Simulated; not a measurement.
Geometry optimisation, RKS PBE0-D4/def2-SVP.

Input file:

```yaml
crystal:
  periodic: [false, false, false]
  atoms:
    - { symbol: B, position_ang: [-0.0325, -2.3601, -0.6693] }
    - { symbol: Si, position_ang: [0.3672, -0.6353, 0.1694] }
    - { symbol: F, position_ang: [1.9328, -0.2251, -0.2131] }
    - { symbol: O, position_ang: [-0.6214, 0.622, -0.413] }
    - { symbol: C, position_ang: [-0.573, 1.8831, 0.0369] }
    - { symbol: C, position_ang: [-0.4698, 3.0354, 0.462] }
    - { symbol: H, position_ang: [0.7492, -2.8768, -1.3339] }
    - { symbol: H, position_ang: [-1.1221, -2.7566, -0.5512] }
    - { symbol: H, position_ang: [0.2272, -0.75, 1.6693] }
    - { symbol: H, position_ang: [-0.3746, 4.0122, 0.8458] }
basis:
  gaussian: { orbitals: def2-SVP }
hamiltonian:
  xc: pbe0
  dispersion: d4
relax:
  f_tol: 0.015
  max_steps: 40
output:
  orbitals: {}
```

Command:

```bash
$ dft run input.yaml --threads 2 --pin off --max-ram 3072MiB --backend cpu --events-out ev --progress --plain --runs-dir out
```

**Question.** Where does it end, and by what steps?

**Answer.** It did not converge within its limit. After 39 steps the energy has fallen by 0.315 eV; H7 moved furthest, 1.27 Å.

```
step  energy less start (eV)  largest force component (eV/Å)  accepted
   0                  0.0000                           3.119       yes
   2                 -0.2609                           0.545       yes
   4                 -0.2930                           0.069       yes
   6                 -0.3023                           0.168       yes
   8                 -0.3044                           0.038       yes
  10                 -0.3050                           0.161       yes
  12                 -0.3057                           0.027       yes
  14                 -0.3065                           0.056       yes
  16                 -0.3073                           0.112       yes
  18                 -0.3086                           0.040       yes
  20                 -0.3090                           0.032       yes
  22                 -0.3095                           0.058       yes
  24                 -0.3087                           0.187        no
  26                 -0.3100                           0.016       yes
  28                 -0.3094                           0.189        no
  30                 -0.3112                           0.088       yes
  32                 -0.3124                           0.050       yes
  34                 -0.3131                           0.031       yes
  36                 -0.3138                           0.021       yes
  38                 -0.3148                           0.092       yes
  39                 -0.3154                           0.085       yes
```

```xyz
10
Properties=species:S:1:pos:R:3
B -0.137 -2.318 -0.663
Si 0.567 -0.603 0.111
F 1.985 -0.281 -0.614
O -0.525 0.621 -0.317
C -0.572 1.821 0.163
C -0.639 2.949 0.596
H 0.273 -3.385 -0.266
H -0.952 -2.302 -1.556
H 0.784 -0.503 1.579
H -0.701 3.952 0.970
```

Run time: 43 s on 2 threads of AMD EPYC 9R45 96-Core Processor (Zen 5), on a shared host, peak memory 0.26 GiB.
